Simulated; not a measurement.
Results of a calculation; reference values are marked as such.
All-electron atom: Au3+ in [Kr] 4d10 4f14 5s1 5p6 5d8 5f1 (not the ground configuration). Level of theory: scalar-relativistic Kohn-Sham, PBE, spin-unpolarised, spherical densities, finite nucleus; Fermi nuclear charge, rms radius 5.4371 fm (a radial shooting solver on a logarithmic mesh with Libxc functionals).

Normalised radial functions P(r) = r R(r), r in bohr:

r	4d
0.00259	0.0003
0.003538	0.0008
0.004873	0.0018
0.006657	0.0042
0.009094	0.0095
0.01242	0.0212
0.01697	0.0462
0.02337	0.0988
0.03193	0.1967
0.04362	0.3631
0.0596	0.6030
0.08142	0.8599
0.1112	0.9682
0.1532	0.6690
0.2093	-0.1328
0.2859	-1.1180
0.3906	-1.6457
0.5336	-1.3999
0.729	-0.7519
1.004	-0.2388
1.371	-0.0430
1.874	-0.0037
2.56	-0.0001
3.497	0.0000
4.777	0.0000
6.579	0.0000
8.988	0.0000
12.28	0.0000

4d: eigenvalue -375.03 eV, 1 radial node at r = 0.201 bohr, <r> = 0.458 bohr, 90 % of the charge inside 0.683 bohr.

The run behind this took 0.17 s on one thread (processor not recorded).
